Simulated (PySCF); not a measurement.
# Computed properties of C5H6N, SMILES c1cc[nH+]cc1, charge +1

C5H6N, SMILES c1cc[nH+]cc1, charge +1. The structure is a stationary point at PBE0-D3(BJ)/def2-SVP. The isomer is the one that the SMILES or the coordinates give; other isomers of the formula were not compared. One conformer was computed; it need not be the lowest. All values are computed for the isolated molecule unless a solvent is named; none is compared with measurement here.

**Structure.** The optimised structure has C2v symmetry. All 30 harmonic modes at PBE0-D3(BJ)/def2-SVP (PySCF) are real, so it is a minimum. With heavy atoms numbered as in [cH:1]1[cH:2][cH:3][nH+:4][cH:5][cH:6]1, the shortest bond between them is C3–N4 at 1.345 Å and the longest C1–C2 at 1.397 Å.

**Vibrations.** The strongest infrared lines (harmonic, unscaled, degenerate partners summed) lie at 3582 cm⁻¹ (198 km/mol, H 93 %), 684 cm⁻¹ (104 km/mol, H 63 %, C 22 %, N 15 %), 753 cm⁻¹ (62 km/mol, H 54 %, C 41 %). The softest mode is at 394 cm⁻¹ and the zero-point energy is 65.0 kcal/mol.

**Electronic structure.** PBE0/def2-TZVP (PySCF) places the frontier levels at -13.38 and -7.00 eV, a gap of 6.38 eV and a mean polarisability of 55.3 bohr³. PBE/def2-TZVP (PySCF) at the same geometry gives -12.42 and -7.92 eV, so its gap is 1.88 eV narrower. An orbital gap is neither the optical nor the fundamental gap.

**Excitations.** TDA-PBE0/def2-SVPD (PySCF) has S1 at 5.79 eV (214 nm, f = 0.105, bright); the most intense of the 10 singlets computed lies at 8.18 eV (f = 0.83). T1 (TDA) is at 4.05 eV, 1.74 eV under S1. TDA-PBE/def2-SVPD (PySCF) puts S1 at 5.63 eV. No vertical singlet excitation falls in the visible range (under 3.1 eV).

**NMR.** GIAO shifts at HF/pcSseg-1 (PySCF) (non-relativistic, atoms alike by connectivity averaged): ¹³C from 133.8 to 170.5 ppm against TMS; ¹H from 8.7 to 10.9 ppm against TMS.

**Solvation.** SMD-ωB97X/def2-SVP (PySCF) gives -59.1 kcal/mol in water, -61.3 kcal/mol in methanol, -60.1 kcal/mol in cyclohexanone (1 M in both phases, gas-phase geometry); of these solvents methanol holds the molecule best.
